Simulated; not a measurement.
Born–Oppenheimer molecular dynamics of C3H9ClSi2 (15 atoms, charge 0, multiplicity 1). It goes on from the last frame of an earlier run, with new velocities.

Level of theory: RKS r2SCAN-D4/STO-3G.

```yaml
ensemble: NVT, Nosé–Hoover chain
time_step: 1 fs
steps_asked: 99
set_temperature: 200 K
thermostat: time constant 100 fs, chain length 3
temperature_schedule: 24 steps to 200 K, then 74 steps to 50 K
seed: 245079
```

First frame:

```xyz
15
Properties=species:S:1:pos:R:3
C -1.991 -1.054 1.921
C -1.323 -0.119 1.272
Cl -0.315 1.064 2.202
Si -1.117 0.096 -0.630
Si 1.000 -0.369 -1.188
C 2.275 0.930 -0.737
H -2.635 -1.824 1.414
H -1.931 -1.119 2.976
H -1.400 1.472 -0.915
H -2.019 -0.993 -1.126
H 1.465 -1.764 -1.038
H 0.703 -0.167 -2.674
H 2.601 1.089 0.312
H 1.721 1.862 -1.007
H 3.162 0.874 -1.343
```

**Question.** What does the run give?

**Answer.** All steps were run.

* steps done: 99
* time covered: 99 fs
* mean temperature over the second half: 255 K
* spread of the potential energy over the second half: 5.0 meV per atom
* mean potential energy of the second half above the start: -19.6 meV per atom

The conserved energy stayed within 0.95 meV per atom of its start (net change -0.68 meV per atom), so the integration is sound. The schedule's set-point averaged 98 K over the second half and the system 255 K, so it lags behind the ramp. A run of 0.099 ps of so small a system gives no equilibrium averages. Limits of this set-up: minimal basis.

**Question.** What happens to the structure?

**Answer.** The same pairs are bonded in the first frame and the last. Pairs count as bonded within 1.25 times the sum of covalent radii (0.12 Å more for H–H). This is one draw of velocities; another would differ in detail.

**Question.** How do temperature and energy run in time?

**Answer.** 
```json
{"time (fs)": "0.0", "T (K)": "200", "potential energy less start (eV)": "0.000", "conserved less start (meV/atom)": "0.00"}
{"time (fs)": "3.0", "T (K)": "296", "potential energy less start (eV)": "-0.165", "conserved less start (meV/atom)": "-0.23"}
{"time (fs)": "6.0", "T (K)": "395", "potential energy less start (eV)": "-0.333", "conserved less start (meV/atom)": "-0.35"}
{"time (fs)": "9.0", "T (K)": "386", "potential energy less start (eV)": "-0.317", "conserved less start (meV/atom)": "-0.19"}
{"time (fs)": "12.0", "T (K)": "369", "potential energy less start (eV)": "-0.294", "conserved less start (meV/atom)": "-0.34"}
{"time (fs)": "15.0", "T (K)": "306", "potential energy less start (eV)": "-0.188", "conserved less start (meV/atom)": "-0.05"}
{"time (fs)": "18.0", "T (K)": "366", "potential energy less start (eV)": "-0.297", "conserved less start (meV/atom)": "-0.42"}
{"time (fs)": "21.0", "T (K)": "358", "potential energy less start (eV)": "-0.287", "conserved less start (meV/atom)": "-0.33"}
{"time (fs)": "24.0", "T (K)": "338", "potential energy less start (eV)": "-0.260", "conserved less start (meV/atom)": "-0.34"}
{"time (fs)": "27.0", "T (K)": "232", "potential energy less start (eV)": "-0.083", "conserved less start (meV/atom)": "-0.05"}
{"time (fs)": "30.0", "T (K)": "322", "potential energy less start (eV)": "-0.250", "conserved less start (meV/atom)": "-0.80"}
{"time (fs)": "33.0", "T (K)": "236", "potential energy less start (eV)": "-0.098", "conserved less start (meV/atom)": "0.17"}
{"time (fs)": "36.0", "T (K)": "334", "potential energy less start (eV)": "-0.282", "conserved less start (meV/atom)": "-0.76"}
{"time (fs)": "39.0", "T (K)": "274", "potential energy less start (eV)": "-0.183", "conserved less start (meV/atom)": "-0.35"}
{"time (fs)": "42.0", "T (K)": "315", "potential energy less start (eV)": "-0.258", "conserved less start (meV/atom)": "-0.22"}
{"time (fs)": "45.0", "T (K)": "342", "potential energy less start (eV)": "-0.317", "conserved less start (meV/atom)": "-0.49"}
{"time (fs)": "48.0", "T (K)": "355", "potential energy less start (eV)": "-0.352", "conserved less start (meV/atom)": "-0.60"}
{"time (fs)": "51.0", "T (K)": "264", "potential energy less start (eV)": "-0.202", "conserved less start (meV/atom)": "0.02"}
{"time (fs)": "54.0", "T (K)": "330", "potential energy less start (eV)": "-0.336", "conserved less start (meV/atom)": "-0.75"}
{"time (fs)": "57.0", "T (K)": "261", "potential energy less start (eV)": "-0.224", "conserved less start (meV/atom)": "-0.13"}
{"time (fs)": "60.0", "T (K)": "288", "potential energy less start (eV)": "-0.287", "conserved less start (meV/atom)": "-0.50"}
{"time (fs)": "63.0", "T (K)": "239", "potential energy less start (eV)": "-0.216", "conserved less start (meV/atom)": "-0.45"}
{"time (fs)": "66.0", "T (K)": "235", "potential energy less start (eV)": "-0.214", "conserved less start (meV/atom)": "-0.11"}
{"time (fs)": "69.0", "T (K)": "304", "potential energy less start (eV)": "-0.352", "conserved less start (meV/atom)": "-0.53"}
{"time (fs)": "72.0", "T (K)": "304", "potential energy less start (eV)": "-0.369", "conserved less start (meV/atom)": "-0.61"}
{"time (fs)": "75.0", "T (K)": "219", "potential energy less start (eV)": "-0.234", "conserved less start (meV/atom)": "-0.15"}
{"time (fs)": "78.0", "T (K)": "193", "potential energy less start (eV)": "-0.206", "conserved less start (meV/atom)": "-0.46"}
{"time (fs)": "81.0", "T (K)": "212", "potential energy less start (eV)": "-0.250", "conserved less start (meV/atom)": "-0.56"}
{"time (fs)": "84.0", "T (K)": "244", "potential energy less start (eV)": "-0.311", "conserved less start (meV/atom)": "-0.28"}
{"time (fs)": "87.0", "T (K)": "324", "potential energy less start (eV)": "-0.470", "conserved less start (meV/atom)": "-0.77"}
{"time (fs)": "90.0", "T (K)": "256", "potential energy less start (eV)": "-0.368", "conserved less start (meV/atom)": "-0.45"}
{"time (fs)": "93.0", "T (K)": "233", "potential energy less start (eV)": "-0.347", "conserved less start (meV/atom)": "-0.60"}
{"time (fs)": "96.0", "T (K)": "180", "potential energy less start (eV)": "-0.269", "conserved less start (meV/atom)": "-0.52"}
{"time (fs)": "99.0", "T (K)": "218", "potential energy less start (eV)": "-0.348", "conserved less start (meV/atom)": "-0.68"}
```

Time of the run: 12 min on 1 thread of Arm Neoverse V1, with other jobs on the host, peak memory 0.14 GiB.
